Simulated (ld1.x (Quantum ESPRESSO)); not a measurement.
## An all-electron radial function and its pseudo partner (Np)

Columns: radius, all-electron u(r) and pseudo u(r) of the 5f shell (level -10.42 eV) of neptunium in the configuration [Xe] 4f14 5d10 5f4 6s2 6p6 6d1 7s1 7p0; PBE, scalar-relativistic, RRKJ scheme, ld1.x (Quantum ESPRESSO) 7.5.

```
r (bohr)  all-electron   pseudo
   0.175        0.3914  -0.0045
   0.350        0.2423  -0.0623
   0.525       -0.3015  -0.2450
   0.700       -0.6929  -0.5416
   0.875       -0.8686  -0.8332
   1.050       -0.9006  -0.9866
   1.225       -0.8585  -0.9659
   1.400       -0.7841  -0.8435
   1.575       -0.6992  -0.7139
   1.750       -0.6148  -0.6155
   1.925       -0.5362  -0.5362
   2.100       -0.4654  -0.4654
   2.275       -0.4030  -0.4030
   2.450       -0.3486  -0.3486
   2.625       -0.3016  -0.3016
   2.800       -0.2611  -0.2611
   2.975       -0.2262  -0.2262
   3.150       -0.1962  -0.1962
   3.325       -0.1703  -0.1703
   3.500       -0.1480  -0.1480
   3.675       -0.1287  -0.1287
   3.850       -0.1120  -0.1120
   4.025       -0.0974  -0.0974
   4.200       -0.0849  -0.0849
   4.375       -0.0739  -0.0739
   4.550       -0.0644  -0.0644
```

(1) How many radial nodes do the two functions have?

(2) At about which radius was the pseudo-wave matched?

(3) Is the pseudo-wave norm-conserving?

Answers

(1) The all-electron 5f function has n − l − 1 = 1; the pseudo-wave has 0, since the states of the same l below it are removed with the core.

(2) 1.85 bohr, where the columns begin to agree (steps of 0.17 bohr).

(3) Yes: the RRKJ scheme keeps the norm inside the radius equal to the all-electron one, which fixes the energy derivative of the logarithmic derivative at the level.

Time and hardware: the run behind this took 2 s of wall time on one thread (processor not recorded).
